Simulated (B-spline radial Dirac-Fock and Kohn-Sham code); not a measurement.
**No³⁺ 4s: cross section and angular parameters**

System: the No³⁺ ion, configuration [Rn] 5f13; threshold 2105.0 eV (orbital energy of the model). The computed values come from a radial B-spline solver: Dirac-Hartree-Slater photoionisation with a Latter tail; cross sections with all multipoles, angular parameters from the dipole term and its interference with E2.

For linearly polarised light dσ/dΩ = σ/(4π) [1 + β P₂(cos θ) + (δ + γ cos²θ) sin θ cos φ], with θ from the polarisation vector and φ the angle between the beam and the projection of the electron momentum on the plane normal to the polarisation.

```tsv
hν (eV)	σ (kb)	β	γ
2460	14.2	1.134	1.137
3270	10.2	1.340	1.128
3330	?	?	?
3840	8.25	1.421	1.072
4000	7.80	1.438	1.051
5770	4.59	1.561	0.794
7660	2.97	1.627	0.542
8020	2.75	1.635	0.498
9251.7	2.16	1.658	0.357
12000	1.38	1.695	0.115
```

Problem. Give the values at 3330 eV.

Solution. σ = 9.96 kb, β = 1.350, γ = 1.124.
